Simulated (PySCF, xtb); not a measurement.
Al2(mu-F)2(Br)4 (Al2Br4F2), SMILES [F][Al]([Br])[Br].[F][Al]([Br])[Br] (of the two monomers; the molecule is their bridged dimer), neutral, multiplicity 1.

GFN2-xTB in xtb 6.7.1 at its own geometry gives an orbital gap of 6.11 eV and a dipole moment of 0.00 D.

Coordinates come from a B3LYP-D3(BJ)/def2-SVP optimisation. The isomer is the one that the SMILES or the coordinates give; other isomers of the formula were not compared.

Q: What does PBE/def2-SVP in PySCF give? (An estimate is asked for; the answer gives what the named calculation found.)

A: gap 5.49 eV (levels -7.44 and -1.95 eV), dipole 0.00 D.
